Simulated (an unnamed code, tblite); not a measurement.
Cost and result up the ladder for InEt2(NMe2) (C₆H₁₆InN) (24 atoms). Total charge 0; singlet. Geometry: PBE0-D4/def2-SVP.

Cartesian coordinates in Å:
```
In 0.2442 -0.5951 0.1175
C -0.0741 -1.9576 -1.5492
C -1.5356 -2.3521 -1.7435
H 0.5562 -2.8483 -1.3966
H 0.3146 -1.4512 -2.4489
H -1.6676 -3.0197 -2.6130
H -1.9417 -2.8863 -0.8686
H -2.1830 -1.4758 -1.9113
C 1.1739 -0.7221 2.0812
C 2.4683 0.0772 2.1984
H 1.3455 -1.7842 2.3165
H 0.4262 -0.3593 2.8061
H 2.8961 0.0171 3.2145
H 3.2446 -0.2857 1.5054
H 2.3175 1.1462 1.9775
N -0.5231 1.2750 -0.2544
C -0.5213 2.3368 0.7092
C -1.1149 1.6532 -1.5044
H 0.0492 3.2261 0.3625
H -0.0695 2.0121 1.6602
H -1.5461 2.6996 0.9426
H -1.0921 0.8202 -2.2252
H -2.1772 1.9635 -1.3962
H -0.5903 2.5103 -1.9803
```

The unnamed code on 4 threads of Intel Xeon 6975P-C on a shared host; xTB runs through tblite. Times are rough, summed over both states, and most runs start from the orbitals of an earlier one. PBE0-D4/def2-TZVP serves as the yardstick here, not as an exact answer. The other state is a doublet.

In the def2 sets In takes a core potential; there is no spin–orbit coupling. The xTB rows come from tblite. B3LYP takes the VWN-RPA correlation. HOMO above LUMO, or a gap near zero within one spin, warns that the state may not be the lowest or that an electron is smeared out.

Raw xTB energies of ions are shifted by several eV.

```csv
level,functions,wall time,vertical IE (eV),difference from PBE0-D4/def2-TZVP (eV),remarks
GFN2-xTB,53,–,11.46,4.27,–
GFN1-xTB,69,–,11.91,4.72,–
PBE-D4/def2-TZVP,363,11 s,7.20,0.01,gap within one spin near zero (+1 doublet)
B3LYP-D4/def2-TZVP,363,26 s,7.31,0.13,–
PBE0-D4/def2-TZVP,363,29 s,7.19,0.00,–
```
